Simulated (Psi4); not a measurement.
Input for Psi4:
```
memory 2 GB

molecule mol {
0 2
C     0.008600    0.118759    0.572489
C    -0.001440    1.276262   -0.336318
C    -0.006266   -1.219466   -0.199123
H    -0.873420    0.139321    1.219107
H     0.903032    0.137499    1.200083
H    -0.004010   -2.053087    0.499173
H     0.916652    1.684684   -0.711813
H    -0.922042    1.617014   -0.769176
H    -0.895426   -1.284626   -0.821224
H     0.869852   -1.294132   -0.838440
}

set {
  basis 6-31g*
  reference uhf
}

energy('lccd')
print_variables()
```

Q: Give the nuclear repulsion energy of this geometry.

A: 76.2781 Eh

Q: Estimate the MP2 correlation energy that LCCD/6-31G* returns for this input.

A: -0.3829 Eh

The nuclear repulsion energy follows from the nuclear charges and positions alone. The MP2 correlation energy belongs to the state on which the SCF converged, which isn't shown to be the lowest.
